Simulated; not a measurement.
Program: an electronic-structure code.

Input file:

```yaml
crystal:
  periodic: [false, false, false]
  atoms:
    - { symbol: C, position_ang: [-2.223806, -1.425963, -1.927157] }
    - { symbol: Al, position_ang: [-0.658177, -1.378207, -0.747809] }
    - { symbol: "N", position_ang: [0.14567, 0.18761, -0.379937] }
    - { symbol: Si, position_ang: [1.556799, 0.568581, 0.586318] }
    - { symbol: C, position_ang: [1.162257, 1.702047, 2.042116] }
    - { symbol: H, position_ang: [-2.559492, -0.429521, -2.25893] }
    - { symbol: H, position_ang: [-2.011193, -2.023533, -2.831753] }
    - { symbol: H, position_ang: [-3.077577, -1.91763, -1.427854] }
    - { symbol: H, position_ang: [-0.048671, -2.679579, -0.080553] }
    - { symbol: H, position_ang: [-0.271741, 1.007675, -0.823409] }
    - { symbol: H, position_ang: [2.10749, -0.726155, 1.083534] }
    - { symbol: H, position_ang: [2.607341, 1.24027, -0.24569] }
    - { symbol: H, position_ang: [0.747165, 2.664234, 1.69815] }
    - { symbol: H, position_ang: [0.427446, 1.238459, 2.720138] }
    - { symbol: H, position_ang: [2.07469, 1.920911, 2.622038] }
basis:
  gaussian: { orbitals: def2-SVP }
hamiltonian:
  xc: b3lyp
neb:
  order_check: false
  images: 7
  f_tol: 0.05
  max_iterations: 8
  final_atoms:
    - { symbol: C, position: [-1.34828307, -1.49992073, -2.06532305] }
    - { symbol: Al, position: [-0.51673497, -1.21222292, -0.30266177] }
    - { symbol: "N", position: [-0.87039877, 0.63872949, 0.46990709] }
    - { symbol: Si, position: [1.01962064, 0.61105332, 0.06860581] }
    - { symbol: C, position: [1.91359406, 1.07685854, 1.6771405] }
    - { symbol: H, position: [-1.27384767, -0.62007131, -2.72693175] }
    - { symbol: H, position: [-0.86792581, -2.34190448, -2.59427385] }
    - { symbol: H, position: [-2.41847847, -1.75487693, -1.965275] }
    - { symbol: H, position: [-0.61608426, -2.25768207, 0.89431441] }
    - { symbol: H, position: [-1.43289684, 1.32651455, -0.03506006] }
    - { symbol: H, position: [-1.11851417, 0.70434888, 1.45971381] }
    - { symbol: H, position: [1.16175868, 1.77973093, -0.86617696] }
    - { symbol: H, position: [1.62875206, 2.07882731, 2.04005689] }
    - { symbol: H, position: [1.71456153, 0.33956902, 2.47192096] }
    - { symbol: H, position: [3.00307803, 1.08024541, 1.50324497] }
  initial_path: idpp
```

Command:

```bash
$ dft run input.yaml --threads 2 --pin off --max-ram 3072MiB --backend cpu --events-out ev --progress --plain --runs-dir out
```

What happens when this is run?

The input was rejected before any iteration.

```
Error: 15 input errors — fix all and re-run
  1. invalid value for `neb.final_atoms`: atom 0 takes position alone, and under basis.gaussian position_ang alone
  2. invalid value for `neb.final_atoms`: atom 1 takes position alone, and under basis.gaussian position_ang alone
  3. invalid value for `neb.final_atoms`: atom 2 takes position alone, and under basis.gaussian position_ang alone
  4. invalid value for `neb.final_atoms`: atom 3 takes position alone, and under basis.gaussian position_ang alone
  5. invalid value for `neb.final_atoms`: atom 4 takes position alone, and under basis.gaussian position_ang alone
  6. invalid value for `neb.final_atoms`: atom 5 takes position alone, and under basis.gaussian position_ang alone
  7. invalid value for `neb.final_atoms`: atom 6 takes position alone, and under basis.gaussian position_ang alone
[...]
 13. invalid value for `neb.final_atoms`: atom 12 takes position alone, and under basis.gaussian position_ang alone
 14. invalid value for `neb.final_atoms`: atom 13 takes position alone, and under basis.gaussian position_ang alone
 15. invalid value for `neb.final_atoms`: atom 14 takes position alone, and under basis.gaussian position_ang alone
```

Run time: the B3LYP/def2-SVP path search behind this (15 atoms in its input) lasted 0.02 s of wall time on 2 threads of Intel Xeon Platinum 8488C (Sapphire Rapids). The host was shared, and the program was a development build.
